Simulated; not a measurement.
Exchange energies: the exact (Fock) value of the Kohn-Sham orbitals and density-functional approximations, as 100 (|E| - |E exact|)/|E exact|, negative where the magnitude is too small. Species: Rn [Rn]; As3+ [Ar] 3d10 4s2; Ba [Xe] 6s2; Eu2+ [Xe] 4f7; Si4+ [Ne]. All-electron calculation, non-relativistic Kohn-Sham, exchange-only B88, spin-polarised, spherical densities, point nucleus. Program: a radial shooting solver on a logarithmic mesh with Libxc functionals. Every spin shell is full or empty, so the densities are truly spherical. Functionals are evaluated on that one density, not self-consistently.

functional             Rn      As3+        Ba      Eu2+      Si4+
exact (hartree)  -387.315  -80.4578  -189.025  -230.055  -19.1681
LDA                 -3.72     -5.63     -4.65     -4.21     -8.58
PBE                 -0.38     -0.26     -0.42     -0.25     -0.70
PBEsol              -1.78     -2.46     -2.18     -1.90     -3.77
RPBE                -0.27     +0.02     -0.24     -0.10     -0.03
AM05                -3.54     -5.13     -4.35     -3.95     -7.35
B86b                -0.04     +0.23     -0.01     +0.13     -0.04
EV93                -0.58     +0.27     -0.37     -0.29     +1.43
TPSS                -0.48     +0.08     -0.33     -0.23     +0.23
SCAN                +0.02     +0.33     +0.13     +0.21     +0.32
r2SCAN              -0.22     +0.07     -0.14     -0.04     +0.10
TASK                -1.79     -2.45     -2.22     -1.97     -2.46

Cost: 5 timed runs behind this needed 0.14 to 0.4 s of wall time each (median 0.36 s), on one thread (processor not recorded).
